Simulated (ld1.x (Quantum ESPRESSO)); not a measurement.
**selenium (Se): excitation energies, all-electron against RRKJ**

ld1.x (Quantum ESPRESSO) 7.5 input, shortened:

```
&input
   title='Se', zed=34., rel=1, dft='PBE', iswitch=3,
   config='[Ar] 3d10 4s1.75 4p4.25'
 /
 &inputp
   pseudotype=2, tm=.false., rho0=0.001, lloc=1,
   nlcc=.true., new_core_ps=.true., rcore=0.60
 /
3
3S  1  0   2.00   0.00  0.90  0.90  0.0
3D  3  2  10.00   0.00  1.20  1.20  0.0
3P  2  1   6.00   0.00  0.85  0.85  0.0
 &test
   configts(1)='3s2 3p6 3d10 4s1.75 4p4.25'
 /
```

Occupied shells without a wave of their own: 4p, 4s. They enter only through the test configuration that unscreens the potential, and ld1.x also counts them in the model core charge.

Energies are relative to the spin-unpolarised reference configuration 3s2 3p6 3d10 4s1.75 4p4.25; without spin polarisation the order of configurations can differ from experiment.

ld1.x takes every shell without a wave as core, so the model core holds the 4p, 4s electrons as well and exchange and correlation see them twice. This cancels in the reference configuration, but the file is broken for other ones, and its errors say nothing about a proper core correction.

```tsv
valence configuration	charge	ΔE all-electron (eV)	error AE − PS (meV)
3s2 3p6 3d10 4s2 4p4	0	-2.701	-39
3s2 3p6 3d10 4s2 4p3	+1	8.144	-338
3s2 3p6 3d10 4s2 4p2	+2	28.493	-996
3s2 3p5 3d10 4s2 4p4	+1	161.642	-732
3s2 3p6 3d10 4s2 4p0	+4	101.544	-3753
3s2 3p6 3d9 4s2 4p5	0	48.972	+550
3s2 3p6 3d10 4s1 4p5	0	8.181	+117
```

Levels in the configuration 3s2 3p5 3d10 4s2 4p4:

| level | all-electron (eV) | pseudo (eV) |
| --- | --- | --- |
| 3s | -237.090 | -238.176 |
| 3p | -176.343 | -177.545 |
| 3d | -75.922 | -75.890 |
| 4s | -29.664 | -29.743 |
| 4p | -17.280 | -17.665 |

Time and hardware: the run behind this needed 2.2 s of wall time on one thread (processor not recorded).
